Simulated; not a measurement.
Someone proposes this structure and relaxes it. [H9Si4]+ (intended: bonds 9 H–Si, 3 Si–Si), bond Si2-H8 stretched by 1.4 A.

```xyz
13

Si     2.9202     1.2230     0.4954
Si     0.7203     0.9041    -0.2777
Si    -0.4571    -1.0913     0.2944
Si    -2.7705    -0.9621    -0.0779
H      3.8643     0.1239     0.7330
H      3.7464     2.3748     0.9081
H      0.1278     2.1672     0.2182
H      1.2167     1.4063    -3.0678
H      0.3015    -2.1122    -0.4477
H     -0.0147    -1.2800     1.6885
H     -3.4375    -0.8884     1.2186
H     -3.0116     0.2645    -0.8469
H     -3.2062    -2.1298    -0.8381
```
Charge +1, spin multiplicity 1.

Q: Does this structure survive relaxation with B3LYP (VWN5)/def2-TZVP, restricted, and what comes out?

A: After 46 energy evaluations the energy has fallen by 97.8 kcal/mol and it rearranges. Against the start: Newly counted as bonds: Si1–H10 (4.04 → 1.67 Å), Si2–H8 (2.88 → 1.47 Å). The end point (C1): minimum.

Final geometry:
```xyz
13

Si     1.8964     0.4220     0.7986
Si     0.9202     1.4933    -1.0244
Si    -0.1804    -0.5483    -0.6563
Si    -2.3287    -0.8605     0.3112
H      3.1065    -0.4035     0.6469
H      1.5473     0.8241     2.1726
H      0.1543     2.6976    -0.6671
H      1.7488     1.5452    -2.2386
H      0.4383    -1.6431    -1.4370
H      0.7765    -0.8171     0.7054
H     -2.4897     0.2293     1.2928
H     -3.2559    -0.7387    -0.8308
H     -2.3340    -2.2003     0.9269
```

Bonds are judged by distance (1.2 times the sum of covalent radii, 1.32 for bridging hydrogen, 1.5 where pieces are held stiffly; atoms across a flat four-ring of two O, N, S or halogen bridges, and doubly bridged s-block atoms, are not joined).

The first relaxation and Hessian took very roughly 17 core-minutes.
